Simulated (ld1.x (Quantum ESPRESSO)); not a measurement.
The numbers below are computed, except where a source is named.
**Hardness and transferability of assorted potentials**

Generated with ld1.x 7.5 (TM, RRKJ, ultrasoft, PAW), atompaw 4.2 or ONCVPSP 4.0.1. The cutoff is in Ry: for ld1.x and atompaw files where the sum of valence levels is converged to 10 mRy in a Bessel basis, for ONCV files where the hardest occupied wave has 1 mHa per electron of residual kinetic energy. The error is the largest all-electron minus pseudo excitation energy over each file’s own four to seven test configurations (ionisations up to +4, promotions, holes and added fractions of an electron), all of which were solved. The labels leave out finer settings (local radius, basis sizes, second energies), which also bear on the numbers. Spin-polarised tests are not counted. The rows are a selection from randomly drawn settings: files with unsolved tests, undetermined cutoffs or missed reference levels are left out.

A true bound ghost makes a file unfit for plane-wave use even where its test errors are small: the radial tests pick states by their node count and pass the ghost by.

```tsv
element	potential	cutoff (Ry)	largest error (meV)	bound ghosts
C	TM, LDA (PZ), non-relativistic, rc 0.68/2.55 (sp), local smoothed, core correction no, reference 2s2 2p0	180	+1322	none
Cl	ultrasoft, BLYP, scalar-relativistic, rc 1.40/1.16 (sp), local smoothed, core correction yes, reference 3s2 3p5	30	-2.6	none
Tc	PAW, PW91, scalar-relativistic, rc 2.75/3.55/2.05 (spd), local smoothed, core correction yes, reference 4d5 5s2 5p0	25	-202	none
Te	TM, PW91, scalar-relativistic, rc 1.55/1.70/1.55 (spd), local d, core correction no, reference 5s2 5p4	60	+48	s, p
Au	TM semilocal, PBE, scalar-relativistic, rc 2.15/1.20/2.15 (spd), local d, core correction yes, reference 5p6 5d10 6s1 6p0	140	+32	none
At	TM, PBE, scalar-relativistic, rc 1.40/2.05/1.95 (spd), local s, core correction yes, reference 6s2 6p5	70	-276	d
```

(1) Fill in the row for As: TM, PBE, scalar-relativistic, rc 1.70/1.45 (sp), local p, core correction no, reference 4s1.75 4p3.25.

Results:

(1) cutoff 45 Ry, largest error +69 meV, bound ghosts: none.

Cost: 7 timed runs behind this needed 0.62 to 3 s of wall time each (median 1.3 s), on one thread (processor not recorded).
